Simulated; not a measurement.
Basis sets compared for RuCO tetrabenzoporphyrin (C₃₇H₂₀N₄ORu). Charge 0, multiplicity 1. Geometry PBE-D4/def2-SVP. The program on 5 threads of AMD EPYC 7R13 on a shared host and a share (37 GiB) of an NVIDIA H100 80GB HBM3; times are rough, and most runs start from earlier orbitals.

```xyz
63

C     5.836    2.391   -2.328
C     5.209    3.651   -2.175
C     3.899    3.750   -1.692
C     3.221    2.564   -1.359
C     3.849    1.302   -1.512
C     5.164    1.208   -2.001
C     2.878    0.307   -1.084
C     3.097   -1.069   -1.082
C     2.191   -2.060   -0.712
N     0.904   -1.842   -0.258
C     0.330   -3.073    0.003
C    -0.964   -3.278    0.477
C    -1.918   -2.302    0.757
N    -1.733   -0.938    0.627
C    -2.908   -0.312    0.999
C    -3.124    1.064    1.005
C    -2.221    2.055    0.627
N    -0.927    1.838    0.190
C    -0.360    3.068   -0.087
C     0.937    3.274   -0.554
C     1.887    2.298   -0.842
N     1.709    0.935   -0.694
C    -1.327    4.124    0.170
C    -1.272    5.524    0.047
C    -2.410    6.264    0.387
C    -3.588    5.623    0.839
C    -3.649    4.230    0.960
C    -2.507    3.482    0.623
C    -3.897   -1.310    1.376
C    -5.230   -1.218    1.815
C    -5.917   -2.404    2.100
C    -5.290   -3.663    1.947
C    -3.965   -3.760    1.506
C    -3.270   -2.572    1.222
C     1.279   -4.131   -0.305
C     1.206   -5.534   -0.231
C     2.330   -6.276   -0.613
C     3.508   -5.635   -1.065
C     3.584   -4.240   -1.143
C     2.459   -3.489   -0.758
H     6.867    2.345   -2.710
H     5.762    4.564   -2.440
H     3.420    4.734   -1.578
H     5.660    0.233   -2.124
H     4.085   -1.409   -1.422
H    -1.269   -4.322    0.634
H    -4.117    1.404    1.331
H     1.237    4.317   -0.725
H    -0.360    6.031   -0.305
H    -2.391    7.361    0.303
H    -4.467    6.232    1.099
H    -4.570    3.740    1.311
H    -5.726   -0.243    1.936
H    -6.959   -2.359    2.449
H    -5.855   -4.579    2.179
H    -3.486   -4.745    1.389
H     0.294   -6.041    0.118
H     2.299   -7.375   -0.562
H     4.376   -6.245   -1.358
H     4.504   -3.750   -1.497
Ru    0.041    0.006    0.115
C     0.632    0.098    1.786
O     1.022    0.158    2.889
```

In the def2 sets Ru takes a core potential; there is no spin–orbit coupling. Single mean-field runs in def2-SVP, def2-TZVP are fitted with def2-universal-jkfit. The restricted singlet is unstable towards broken spin symmetry in Hartree–Fock (as tested in another run); at PBE-D4/def2-SVP, PBE-D4/def2-TZVP, PBE0-D4/def2-SVP, PBE0-D4/def2-TZVP this wasn't settled.

Binding counts from free atoms (C triplet, N quartet, H doublet, Ru quintet, O triplet) in the same basis, without a counterpoise term.

| level | functions | energy (Eh) | HOMO (eV) | LUMO (eV) | binding per atom (eV) | wall time |
| --- | --- | --- | --- | --- | --- | --- |
| PBE-D4/def2-SVP | 719 | -1808.2387 | -4.65 | -2.86 | 6.00 | 8 s |
| PBE0-D4/def2-SVP | 719 | -1808.2563 | -5.19 | -2.37 | 5.83 | 8 s |

Task: Estimate the rows for PBE-D4/def2-TZVP, PBE0-D4/def2-TZVP.

Result: 
```json
{"level": "PBE-D4/def2-TZVP", "functions": "1462", "energy (Eh)": "-1810.0492", "HOMO (eV)": "-4.70", "LUMO (eV)": "-2.93", "binding per atom (eV)": "5.90", "wall time": "17 s"}
{"level": "PBE0-D4/def2-TZVP", "functions": "1462", "energy (Eh)": "-1810.0574", "HOMO (eV)": "-5.18", "LUMO (eV)": "-2.41", "binding per atom (eV)": "5.72", "wall time": "18 s"}
```
